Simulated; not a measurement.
Task: Rf+, configuration [Rn] 5f14 6d1 7s2. Calculated with a radial shooting solver on a logarithmic mesh with Libxc functionals: non-relativistic Kohn-Sham, r2SCAN, spin-unpolarised, spherical densities, point nucleus; meta-GGA in the generalised Kohn-Sham scheme; relativity is left out, which matters for an element this heavy. Some entries of the table are withheld. Estimate them.

| orbital | occ. | eigenvalue (eV) | <r^2> (bohr^2) | <r> (bohr) |
|---|---|---|---|---|
| 1s | 2 | -129707.7 | 0.0002820 | 0.01453 |
| 2s | 2 | -23102.86 | 0.004289 | 0.06052 |
| 2p | 6 | -22437.51 | 0.003140 | 0.05097 |
| 3s | 2 | -6075.796 | 0.02535 | 0.1492 |
| 3p | 6 | -5742.091 | 0.02299 | 0.1411 |
| 3d | 10 | -5119.096 | 0.01721 | 0.1217 |
| 4s | 2 | -1643.467 | (1) | 0.3111 |
| 4p | 6 | -1481.948 | 0.1079 | 0.3088 |
| 4d | 10 | -1179.496 | 0.1040 | (2) |
| 4f | 14 | -756.5404 | 0.09134 | 0.2814 |
| 5s | 2 | -376.1655 | 0.4340 | 0.6238 |
| 5p | 6 | -308.3629 | 0.4636 | 0.6433 |
| 5d | 10 | -186.9943 | 0.5455 | 0.6939 |
| 6s | 2 | -59.3246 | 2.184 | 1.399 |
| 6p | 6 | -39.8901 | 2.718 | 1.556 |
| 5f | 14 | -39.6645 | 0.9182 | (3) |
| 6d | 1 | -12.1693 | 5.931 | 2.253 |
| 7s | 2 | -10.2204 | 14.92 | 3.661 |

Result: 
(1) 4s <r^2> (bohr^2): 0.1088
(2) 4d <r> (bohr): 0.3013
(3) 5f <r> (bohr): 0.8797

Timing: the run behind this took 0.21 s of wall time on one thread (processor not recorded).
